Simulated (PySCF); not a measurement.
**Orbital picture of ThP**

PBE0 at R = 2.396 Å; Th ANO-RCC-VDZP, P ANO-RCC-VDZP; spin-free X2C with a Gaussian nucleus (PySCF 2.14). State: doublet, about 0.2 electrons in the 5f shell (Mulliken). Only the outer orbitals are listed, counted within each symmetry.

```csv
spin,orbital,occ.,ε (eV),on Th (%),main shells (%)
α,10π,1,-25.30,100,100 Th p
α,10π,1,-25.30,100,100 Th p
α,18σ,1,-25.26,93,94 Th p
α,19σ,1,-13.13,20,"80 P s, 8 Th d"
α,11π,1,-5.53,47,"52 P p, 43 Th d"
α,11π,1,-5.53,47,"52 P p, 43 Th d"
α,20σ,1,-5.51,43,"51 P p, 23 Th s, 16 Th d"
α,21σ,1,-5.04,96,"59 Th s, 35 Th d"
α,5δ,0,-2.54,100,98 Th d
α,5δ,0,-2.54,100,98 Th d
α,12π,0,-1.61,88,"52 Th p, 31 Th d, 11 P p"
β,10π,1,-25.02,100,100 Th p
β,10π,1,-25.02,100,100 Th p
β,18σ,1,-24.97,93,93 Th p
β,19σ,1,-13.17,19,81 P s
β,11π,1,-5.51,42,"57 P p, 37 Th d"
β,11π,1,-5.51,42,"57 P p, 37 Th d"
β,20σ,1,-5.36,40,"55 P p, 18 Th d, 18 Th s"
β,21σ,0,-2.84,97,"68 Th s, 26 Th d"
β,5δ,0,-1.83,100,98 Th d
β,5δ,0,-1.83,100,98 Th d
```

**Question.** Which are the highest filled and the lowest empty level, where do they sit, and how wide is the gap?

**Answer.** Highest filled α 21σ at -5.04 eV (in %: 59 Th s, 35 Th d); lowest empty β 21σ at -2.84 eV (in %: 68 Th s, 26 Th d); the gap at PBE0 is 2.20 eV.

* bond order (Mayer): 3.18
* ⟨S²⟩: 0.758
* charge on Th (Mulliken, basis-dependent): 0.20
* charge on Th (Löwdin, basis-dependent): -0.09
* dipole moment (positive dipole means Th(−)P(+)): -6.11 D
* polarisability along the bond: 172.9 bohr³
* polarisability across the bond: 124.8 bohr³

Spin–orbit coupling is left out, which matters for elements this heavy, above all for dissociation energies. With d or f electrons several states lie close, and the lowest PBE0 determinant need not be the measured ground state.
